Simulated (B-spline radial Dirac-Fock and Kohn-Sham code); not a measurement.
# Lr³⁺ 6p3/2: cross section and angular parameters

System: Lr³⁺, configuration 1s2 2s2 2p6 3s2 3p6 3d10 4s2 4p6 4d10 4f14 5s2 5p6 5d10 5f14 6s2 6p6; threshold 56.87 eV (orbital energy of the model). Level of theory: Dirac-Hartree-Slater photoionisation with a Latter tail; cross sections with all multipoles, angular parameters from the dipole term and its interference with E2; a radial B-spline solver.

The run's input, task.json:

```json
{"items": [{
  "Z": 103,
  "q": 3,
  "cfg": [[1, 0, 2], [2, 0, 2], [2, 1, 6], [3, 0, 2], [3, 1, 6], [3, 2, 10], [4, 0, 2], [4, 1, 6], [4, 2, 10], [4, 3, 14], [5, 0, 2], [5, 1, 6], [5, 2, 10], [5, 3, 14], [6, 0, 2], [6, 1, 6]],
  "A": 266,
  "rrms": 5.9465,
  "do": "xps",
  "hv": [50.8, 62.2, 85.7, 86.6, 115.0, 124.0, 150, 164.0, 188.0, 197.0, 265.0, 300, 432.0, 474.0, 545.0, 568.0, 800, 1253.6, 1320.0, 1450.0, 1460.0, 1790.0, 2290.0, 2630.0, 2984.4, 5414.7, 6670.0, 9251.7, 12000, 12900.0]
}]}
```

Run with: `python xray2_run.py task.json out`

For linearly polarised light dσ/dΩ = σ/(4π) [1 + β P₂(cos θ) + (δ + γ cos²θ) sin θ cos φ], with θ from the polarisation vector and φ the angle between the beam and the projection of the electron momentum on the plane normal to the polarisation.

```tsv
hν (eV)	σ (kb)	β	γ	δ
85.7	546	1.346	0.302	-0.021
86.6	533	1.325	0.305	-0.021
115	264	0.570	0.325	-0.028
124	223	0.358	0.296	-0.026
150	152	-0.091	0.182	-0.013
164	130	-0.234	0.122	-0.005
188	104	-0.359	0.037	0.009
197	97.0	-0.380	0.013	0.014
265	64.4	-0.344	-0.070	0.038
300	55.3	-0.274	-0.073	0.045
432	36.5	0.051	0.003	0.053
474	32.6	0.143	0.039	0.053
545	27.4	0.279	0.098	0.050
568	26.0	0.319	0.116	0.049
800	16.6	0.631	0.257	0.035
1253.6	8.87	0.976	0.363	0.012
1320	8.22	1.010	0.366	0.009
1450	?	?	?	?
1460	7.06	1.075	0.366	0.005
1790	5.15	1.195	0.342	-0.003
2290	3.45	1.321	0.276	-0.009
2630	2.73	1.384	0.224	-0.011
2984.4	2.19	1.437	0.171	-0.011
5414.7	0.742	1.632	-0.036	0.002
6670	0.493	1.681	-0.047	0.010
9251.7	0.252	1.740	0.053	0.024
12000	0.144	1.771	0.254	0.035
12900	0.122	1.778	0.331	0.038
```

Problem. Give the values at 1450 eV.

Solution. σ = 7.14 kb, β = 1.071, γ = 0.366, δ = 0.005.

Values without a named source are computed, but for edge energies of neutral atoms, which are taken from tables.
